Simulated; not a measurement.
Calculated with an electronic-structure code (gas phase, PBE0-D4/def2-TZVP geometries, no zero-point term in ΔE). CCSD(T)/CBS adds triple-zeta CCSD(T) − MP2 to the extrapolated MP2 energy (def2 sets, frozen cores). This one scheme is used for every species. Functionals use def2-TZVPP. B3LYP here is the variant with VWN-RPA as its local correlation; programs differ in this. One conformer a species, not always the lowest.

`B[SiH2]CS[SiH3]` + NH₃ → `B[SiH2]N` + `CS[SiH3]`  (ligand exchange at the Si–C bond)

**Question.** Is it downhill or uphill in electronic energy at CCSD(T)/CBS, and by how much? (Best estimate.)

**Answer.** The program gave: Downhill: ΔE = -47.4 kJ/mol.

**Question.** What do these levels give: r2SCAN-D4, B97M-V, ωB97X-V, B3LYP, CCSD/def2-SVP, CCSD(T)/def2-TZVPP? (Estimate.)

**Answer.** The calculation gave: r2SCAN-D4 -50.5, B97M-V -52.8, ωB97X-V -51.6, B3LYP -59.8, CCSD/def2-SVP -47.8, CCSD(T)/def2-TZVPP -47.8 kJ/mol.

Largest T1 diagnostic among the species: 0.012.

The D4 term adds +9.5 kJ/mol with B3LYP and +5.6 kJ/mol with PBE0; it sums over pairs of atoms, weighted by their polarisabilities, and B3LYP, whose exchange is more repulsive, gets the larger term. From BLYP to BHLYP (50 % exact exchange), in def2-TZVPP and without D4, ΔE moves by −4.8 kJ/mol. Leaving LDA and LC-ωPBE aside and taking each functional with its dispersion term where it has one, the values, not all of them listed here, spread over 14.5 kJ/mol, from B2PLYP to revPBE-D4.

Wall times of runs on species here (4 to 14 atoms): CCSD(T)/def2-SVP single point (4 runs), 0.51 to 6 s each; LC-wPBE/def2-TZVPP single point (4 runs), 0.75 to 3.3 s each; B97M-V/def2-TZVPP single point (4 runs), 1.2 to 12 s each; PBE0-D4/def2-TZVP vibrational analysis (4 runs), 7.5 s to 3.7 min each. They ran on 2 to 4 threads of various AMD EPYC and Arm Neoverse processors. The hosts were shared, and the program was a development build.
